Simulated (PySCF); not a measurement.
## [Eu(CN)2]+ at several levels of theory

Computed with PySCF 2.14.0 (density fitting, no spin-orbit coupling) at the geometry relaxed with PBE0:

```xyz
5
[Eu(CN)2]+ (singlet in the valence; each metal's 4f electrons, 6 of them, lie in its core potential, out of spins and levels)
Eu    0.0000    0.0000   -0.5981
C     1.8813    0.0000    0.6973
N     2.8840    0.0000    1.2967
C    -1.8813    0.0000    0.6973
N    -2.8840    0.0000    1.2967
```

```tsv
level	basis	state	HOMO (eV)	gap (eV)	charge on Eu1 (e)	population of f-type functions on Eu1 (polarisation alone where 4f lies in the core)	dipole about the centre of mass (D)	largest force component (eV/Å)
PBE0	Eu lcecp-1-SVP with ECP52, C def2-SVP, N def2-SVP	singlet	-14.10	5.56	1.61	0.04	8.23	0.02
BLYP	the same	singlet	-12.34	3.05	1.41	0.03	7.55	1.50
PBE0	Eu lcecp-1-TZVP with ECP52, C def2-TZVP, N def2-TZVP	singlet	-14.08	5.55	1.90	0.03	8.35	0.76
```

In the lcecp rows the 4f levels are missing from HOMO and gap, and the state counts the valence alone.

Charges are Mulliken's, which hang on the basis. The relaxation used the grid (50, 194), these runs (75, 302) or, all-electron (x2c bases, spin-free X2C Hamiltonian), (99, 590).

Problem. What does CAM-B3LYP with Eu lcecp-1-SVP with ECP52, C def2-SVP, N def2-SVP give here?

Solution. state singlet, HOMO (eV) -15.40, gap (eV) 7.59, charge on Eu1 (e) 1.60, population of f-type functions on Eu1 (polarisation alone where 4f lies in the core) 0.04, dipole about the centre of mass (D) 8.52, largest force component (eV/Å) 0.63. Time: 3.5 s on 2 threads of Intel(R) Xeon(R) 6975P-C (Granite Rapids) (shared host), from an already converged density.

In the first row's basis the gap widens with exact exchange: 3.0 eV for BLYP (none); 5.6 eV for PBE0 (a fixed share); 7.6 eV for CAM-B3LYP (rising or full at long range).

An lcecp potential fixes the number of 4f electrons, so in runs with it no electron can move into or out of that shell.
